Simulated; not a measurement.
Reactions of CH₇Cl₂NSi₂, SMILES `CN([SiH2]Cl)[SiH2]Cl`.

Program: an electronic-structure code. Geometries: PBE0-D4/def2-TZVP. ΔE: electronic, gas phase. CCSD(T)/CBS is the MP2 limit (def2-TZVPP, def2-QZVPP) plus CCSD(T) − MP2 in def2-TZVPP, frozen cores. This one scheme is used for every species, atoms too. Functionals use def2-TZVPP. No spin–orbit coupling; open shells (•) take unrestricted orbitals. Spin–orbit coupling would lower the free atoms: a little for C, Cl, Si. For Se outer-core shells are correlated without core-valence functions, so the limit isn't a true one: a few kJ/mol of doubt a bond, and 10 to 20 or more in all where bonds break to atoms. Scalar relativity is left out up to krypton. Each species was taken in one conformer, which may not be the lowest.

```tsv
reaction	CCSD(T)/CBS(def2) (kJ/mol)
`CN([SiH2]Cl)[SiH2]Cl` + `CCO` → `CCO[SiH2]Cl` + `CN[SiH2]Cl`	-40
`CN([SiH2]Cl)[SiH2]Cl` + H₂O → `CN([SiH2]O)[SiH2]Cl` + HCl	10
`CN([SiH2]Cl)[SiH2]Cl` + `B[SeH]` → `CN([SiH3])[SiH2]Cl` + `ClB[SeH]`	29
`CN([SiH2]Cl)[SiH2]Cl` → `CN[SiH2]Cl` + `[SiH]Cl`	264
`CN([SiH2]Cl)[SiH2]Cl` + H–F → `CN([SiH2]F)[SiH2]Cl` + HCl	?
`CN([SiH2]Cl)[SiH2]Cl` + H₂ → `CN([SiH3])[SiH2]Cl` + HCl	?
`CN([SiH2]Cl)[SiH2]Cl` → C• + 2 Cl• + 7 H• + N• + 2 Si•	4466
`CN([SiH2]Cl)[SiH2]Cl` + `CO[SiH2]S` → `CO[SiH2]S[SiH2]Cl` + `CN[SiH2]Cl`	-4
`CN([SiH2]Cl)[SiH2]Cl` + `NCS` → `NC(S)[SiH2]Cl` + `CN[SiH2]Cl`	69
`CN([SiH2]Cl)[SiH2]Cl` + `C=[CH][AlH2]` → `C=[CH][AlH][SiH2]Cl` + `CN[SiH2]Cl`	?
```

(1) Fill in the missing values. (Best estimate.)

Largest T1 diagnostic: 0.013, for `[SiH]Cl`.

Results:

(1) The calculation gave: `CN([SiH2]Cl)[SiH2]Cl` + H–F → `CN([SiH2]F)[SiH2]Cl` + HCl: -40.1 kJ/mol; `CN([SiH2]Cl)[SiH2]Cl` + H₂ → `CN([SiH3])[SiH2]Cl` + HCl: +90.4 kJ/mol; `CN([SiH2]Cl)[SiH2]Cl` + `C=[CH][AlH2]` → `C=[CH][AlH][SiH2]Cl` + `CN[SiH2]Cl`: +63.3 kJ/mol.

Wall-clock times of runs on species here (2 to 13 atoms): CCSD(T)/def2-QZVPP single point (7 runs), 0.15 s to 3.2 min each on 2 threads, plus one NVIDIA H100 GPU for one of the runs; PBE0-D4/def2-TZVP vibrational analysis (15 runs), 0.15 s to 5.1 min each on 2 to 4 threads, plus one NVIDIA H100 GPU for one of the runs. They ran on various AMD EPYC and Arm Neoverse processors (where recorded). Some hosts and some GPUs were shared, so the times are rough. The program was a development build.
